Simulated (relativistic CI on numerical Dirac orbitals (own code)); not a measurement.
Radial Dirac CI calculation of U3+: levels, rates and radial parameters.

Command:

```sh
python run_levels.py task.json out
```

Input:

```
atom U  Z=92  charge=3  electrons=89
nucleus A=238  rms_radius_fm=5.8571
hamiltonian dirac-coulomb  breit=on  qed=on  c_scale=1
orbitals kli  potential=per-configuration
slater_scale 0.85
correlation p86
mixing on
configurations
  [Rn] 5f3
  [Rn] 5f2 6d
  [Rn] 5f 6d2
  [Rn] 5f2 7s
  [Rn] 5f2 7p
  [Rn] 5f 6d 7s
  [Rn] 5f2 5g
  [Rn] 5f 7s2
  [Xe] 4f14 5d10 5f3 6s2 6p5 6d
  [Rn] 5f2 8s
end
```

Hardware: one thread of Neoverse-V1, on a shared host. Rates were computed among at most 200 levels.

Problem. How large is the problem, and how long does it take?

Solution. 2775 determinants at the lowest M give 2775 levels; 101 SCF iterations in all; about 5.2 s of CPU and 0.19 GiB at the peak.
